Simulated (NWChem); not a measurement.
System: AlH2SCl2F; SMILES of its parts S.[Al]([F])([Cl])[Cl]

The following NWChem deck was run.

```
start job
memory heap 200 mb stack 900 mb global 1100 mb
geometry units angstroms noautosym nocenter noautoz
  Al     0.194433    -0.254824     0.394159
  F     -0.001698     0.024670     2.023793
  Cl     1.991032     0.437179    -0.465253
  Cl    -0.721591    -1.947296    -0.449290
  S     -1.383878     1.507971    -0.391644
  H     -0.620042     2.563653    -0.025510
  H     -0.947211     1.543270    -1.671596
end
basis spherical
  * library def2-tzvp
end
dft
  xc xpbe96 cpbe96
  iterations 150
  semidirect filesize 400000000
end
property
  efieldgrad
end
task dft property
```

Structure relaxed at the PBE0/def2-SVP level.

Vzz is the largest principal value of the second derivative of the potential at the nucleus (NWChem prints the opposite sign); η is the asymmetry. Non-relativistic.

Atoms are numbered as in the input.

Question: Give the results of this calculation. (PBE/def2-TZVP.) Quantities: Vzz Al1 (a.u.); η Al1; Vzz Cl4 (a.u.); η Cl4; Vzz S5 (a.u.); η S5.

Answer: 
```yaml
Vzz Al1 (a.u.): 0.581
"η Al1": 0.35
Vzz Cl4 (a.u.): 1.369
"η Cl4": 0.20
Vzz S5 (a.u.): -2.053
"η S5": 0.71
```
